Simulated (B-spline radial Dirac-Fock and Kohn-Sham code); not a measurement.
ΔSCF core binding energies without Breit or QED terms, calculated with a B-spline atomic structure program.

A sound run for hassium as Hs⁵⁺, configuration [Rn] 5f14 6d3 (predicted ground configuration): The ground state converged in 10 iterations, with total energy -42832.53488 Ha, virial ratio 1.72911 and highest orbital energy -61.20 eV. ΔSCF binding energies: K (1s) 174416.4 eV, L3 (2p3/2) 25157.2 eV, M5 (3d5/2) 5659.1 eV.

A second run, with one unsound setting: The ground state had not converged after 68 iterations, with total energy -42831.98634 Ha, virial ratio 1.72956 and highest orbital energy -56.50 eV. ΔSCF binding energies: K (1s) 174482.6 eV, L3 (2p3/2) 25220.7 eV, M5 (3d5/2) 5717.9 eV (not all states converged, so these are not final).

```
iter   energy (Ha)        error
   1   -42821.07205826  7.50e+00
   2   -42831.08622664  3.54e-01
   3   -42831.10730919  3.51e-01
   4   -42831.12808892  3.48e-01
   5   -42831.14857006  3.46e-01
   6   -42831.16875675  3.43e-01
   7   -42831.18865310  3.40e-01
   8   -42831.20826315  3.38e-01
   9   -42831.22759090  3.35e-01
  17   -42831.37251229  3.21e-01
  25   -42831.50150428  3.08e-01
  33   -42831.61627619  2.95e-01
  41   -42831.71836194  2.83e-01
  49   -42831.80913667  2.71e-01
  57   -42831.88983217  2.59e-01
  65   -42831.96155086  2.49e-01
  68   -42831.98633569  2.45e-01
```

Q: Which fault fits the second run best?
A. functional not served
B. spline order too low
C. damping too heavy
D. too few quadrature points

A: C. The input had damp = 0.995; ndamp = 100: damp is so close to 1 that the orbitals hardly move in each step.
